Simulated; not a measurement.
`[ZnH][O][SiH2]Br` + `NCCO` → `OC[SiH2]Br` + `NC[O][ZnH]`  (formal exchange of groups at the Si–O bond)

Program: an electronic-structure code. Geometries: PBE0-D4/def2-TZVP. ΔE: electronic, gas phase. CCSD(T)/CBS adds triple-zeta CCSD(T) − MP2 to the extrapolated MP2 energy (def2 sets, frozen cores). This one scheme is used for every species. DFT in def2-TZVPP. B3LYP here is the variant with VWN-RPA as its local correlation; programs differ in this. For Br outer-core shells are correlated without core-valence functions, which leaves a few kJ/mol of doubt a bond. Scalar relativity is left out up to krypton. Each species was taken in one conformer, which may not be the lowest.

```json
{"level": "PBE-D4", "ΔE (kJ/mol)": "162.7", "difference from CCSD(T)/CBS": "-31.9"}
{"level": "PBE0-D4", "ΔE (kJ/mol)": "177.4", "difference from CCSD(T)/CBS": "-17.2"}
{"level": "ωB97X-V", "ΔE (kJ/mol)": "184.6", "difference from CCSD(T)/CBS": "-10.0"}
{"level": "ωB97M-V", "ΔE (kJ/mol)": "186.5", "difference from CCSD(T)/CBS": "-8.1"}
{"level": "B2PLYP", "ΔE (kJ/mol)": "188.2", "difference from CCSD(T)/CBS": "-6.4"}
{"level": "PBE", "ΔE (kJ/mol)": "162.8", "difference from CCSD(T)/CBS": "-31.8"}
{"level": "PBE0", "ΔE (kJ/mol)": "177.5", "difference from CCSD(T)/CBS": "-17.1"}
{"level": "B3LYP", "ΔE (kJ/mol)": "180.5", "difference from CCSD(T)/CBS": "-14.1"}
{"level": "HF/def2-TZVPP", "ΔE (kJ/mol)": "212.4", "difference from CCSD(T)/CBS": "17.8"}
{"level": "MP2/def2-TZVPP", "ΔE (kJ/mol)": "198.2", "difference from CCSD(T)/CBS": "3.6"}
{"level": "SCS-MP2/def2-TZVPP", "ΔE (kJ/mol)": "199.4", "difference from CCSD(T)/CBS": "4.8"}
{"level": "CCSD/def2-TZVPP", "ΔE (kJ/mol)": "196.9", "difference from CCSD(T)/CBS": "2.3"}
{"level": "CCSD(T)/def2-TZVPP", "ΔE (kJ/mol)": "192.7", "difference from CCSD(T)/CBS": "-1.9"}
{"level": "MP2/def2-QZVPP", "ΔE (kJ/mol)": "199.8", "difference from CCSD(T)/CBS": "5.2"}
{"level": "MP2/CBS(def2)", "ΔE (kJ/mol)": "200.0", "difference from CCSD(T)/CBS": "5.4"}
{"level": "CCSD/CBS(def2)", "ΔE (kJ/mol)": "198.7", "difference from CCSD(T)/CBS": "4.1"}
{"level": "CCSD(T)/CBS", "ΔE (kJ/mol)": "194.6", "difference from CCSD(T)/CBS": "0"}
```

Largest T1 diagnostic among the species: 0.016.

From PBE to PBE0 (25 % exact exchange), in def2-TZVPP and without D4, ΔE moves by +14.8 kJ/mol. In def2-TZVPP, CCSD(T) changes the Hartree–Fock value by −19.7 kJ/mol (the triples alone add −4.2 kJ/mol) and MP2 by −14.2 kJ/mol.

Wall-clock times of runs on species here (7 to 11 atoms): PBE-D4/def2-TZVPP single point (4 runs), 2.2 to 7.5 s each on 2 to 4 threads; wB97X-V/def2-TZVPP single point (4 runs), 7.5 to 18 s each on 2 to 4 threads; wB97M-V/def2-TZVPP single point (4 runs), 10 to 23 s each on 2 to 4 threads; MP2/def2-QZVPP single point, 19 s on 4 threads; PBE0-D4/def2-TZVP relaxation (4 runs), 24 to 79 s each on 2 to 4 threads; PBE0-D4/def2-TZVP vibrational analysis (3 runs), 97 s to 4.9 min each on 2 to 4 threads. The processor was Arm Neoverse V1 (where recorded). Some hosts were shared, so the times are rough. The program was a development build.
